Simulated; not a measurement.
Reaction (ligand exchange at the Si–C bond): `[SiH3]C([SiH3])(Cl)Cl` + `C[O][Ga]([OH])[Br]` → `C[O][Ga]([Br])[O][SiH3]` + `[SiH3]C(Cl)Cl`

Gas-phase electronic energies from the program, PBE0-D4/def2-TZVP geometries. CCSD(T)/CBS is the MP2 limit (def2-TZVPP, def2-QZVPP) plus CCSD(T) − MP2 in def2-TZVPP, frozen cores. Functionals use def2-TZVPP. For Br, Ga outer-core shells are correlated without core-valence functions, which leaves a few kJ/mol of doubt a bond. Scalar relativity is left out up to krypton. Each species was taken in one conformer, which may not be the lowest.

```csv
level,ΔE (eV)
ωB97X-V,-1.05
CCSD/CBS(def2),-1.09
```

(1) What does CCSD(T)/CBS give? (Best estimate.)

Largest T1 diagnostic among the species: 0.012.

Results:

(1) Computed: -1.03 eV. The listed levels differ from it by -0.02, -0.06 eV.

From PBE to PBE0 (25 % exact exchange), in def2-TZVPP and without D4, ΔE moves by −0.08 eV. The D4 term adds +0.09 eV with B3LYP and +0.04 eV with PBE0; it sums over pairs of atoms, weighted by their polarisabilities, and B3LYP, whose exchange is more repulsive, gets the larger term.

B3LYP here is the variant with VWN-RPA as its local correlation; programs differ in this.

CCSD(T)/CBS has its own doubt, a few kJ/mol and more with outer-core shells, so smaller differences from it don't rank the levels.

Wall-clock times of runs on species here: PBE0-D4/def2-TZVP vibrational analysis (2 runs), 85 s to 9.2 min each. They ran on 2 threads of Intel Xeon 6975P-C (where recorded), plus one NVIDIA H100 GPU for one of the runs. Some shared hosts and GPUs; development build.
